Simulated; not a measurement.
Reactions of C₂H₁₀GaN₃, SMILES `C[N](C)[Ga]([NH2])[NH2]`.

Computed with an electronic-structure code on PBE0-D4/def2-TZVP structures; ΔE is electronic, products minus reactants. CBS: MP2 limit from def2 TZ/QZ plus the TZ coupled-cluster correction, frozen cores. This one scheme is used for every species, atoms too. DFT in def2-TZVPP. B3LYP here is the variant with VWN-RPA as its local correlation; programs differ in this. No spin–orbit coupling; open shells (•) take unrestricted orbitals. Spin–orbit coupling would lower the free atoms: a little for C; clearly for Ga. For Br, Ga, Mg outer-core shells are correlated without core-valence functions, so the limit isn't a true one: a few kJ/mol of doubt a bond, and 10 to 20 or more in all where bonds break to atoms. Scalar relativity is left out up to krypton. Each species was taken in one conformer, which may not be the lowest.

```
                                                                             reaction  HF/CBS(def2) (eV)  PBE0-D4 (eV)  ωB97M-V (eV)  B3LYP-D4 (eV)  CCSD(T)/CBS(def2) (eV)
                     `C[N](C)[Ga]([NH2])[NH2]` + H₂O → `[NH2][Ga]([NH2])[OH]` + `CNC`              -0.49         -0.27         -0.31          -0.28                   -0.23
                    `C[N](C)[Ga]([NH2])[NH2]` + CH₄ → `[CH3][Ga]([NH2])[NH2]` + `CNC`               0.35          0.37          0.36           0.43                    0.41
                    `C[N](C)[Ga]([NH2])[NH2]` + NH₃ → `[NH2][Ga]([NH2])[NH2]` + `CNC`              -0.17         -0.01         -0.03           0.01                    0.00
                     `C[N](C)[Ga]([NH2])[NH2]` + H₂S → `C[N](C)[Ga]([NH2])[SH]` + NH₃              -0.61         -0.72         -0.66          -0.67                   -0.64
                                `C[N](C)[Ga]([NH2])[NH2]` → 2 C• + Ga• + 10 H• + 3 N•              40.57         58.57         58.68          58.69                   58.73
                     `C[N](C)[Ga]([NH2])[NH2]` + HBr → `[NH2][Ga]([NH2])[Br]` + `CNC`              -1.40         -1.18         -1.16          -1.12                   -1.08
                     `C[N](C)[Ga]([NH2])[NH2]` + H₂O → `C[N](C)[Ga]([NH2])[OH]` + NH₃              -0.32         -0.26         -0.28          -0.29                   -0.23
`C[N](C)[Ga]([NH2])[NH2]` + `[F][Mg][SH]` → `[NH2][Ga]([NH2])[F]` + `C[N](C)[Mg][SH]`               0.62          0.71          0.70           0.73                    0.76
                               `C[N](C)[Ga]([NH2])[NH2]` → `[NH2][GaH][NH2]` + `C=NC`               1.04          1.48          1.35           1.29                    1.42
                   `C[N](C)[Ga]([NH2])[NH2]` + CH₃OH → `C[O][Ga]([NH2])[NH2]` + `CNC`              -0.40         -0.23         -0.26          -0.25                   -0.21
```

Largest T1 diagnostic: 0.013, for Ga•.

Wall-clock times of runs on species here (2 to 16 atoms): PBE0-D4/def2-TZVPP single point (20 runs), 0.2 to 24 s each on 2 to 4 threads, plus one NVIDIA H100 GPU for 3 of the runs; B97M-V/def2-TZVPP single point (18 runs), 0.55 to 24 s each on 2 to 4 threads, plus one NVIDIA H100 GPU for one of the runs; PBE0-D4/def2-TZVP relaxation (20 runs), 0.6 s to 9 min each on 2 to 4 threads, plus one NVIDIA H100 GPU for 3 of the runs; PBE0-D4/def2-TZVP vibrational analysis (18 runs), 0.8 s to 8.5 min each on 2 to 4 threads, plus one NVIDIA H100 GPU for one of the runs. They ran on various AMD EPYC, Arm Neoverse and Intel Xeon processors (where recorded). Some hosts and some GPUs were shared with other jobs. The program was a development build.
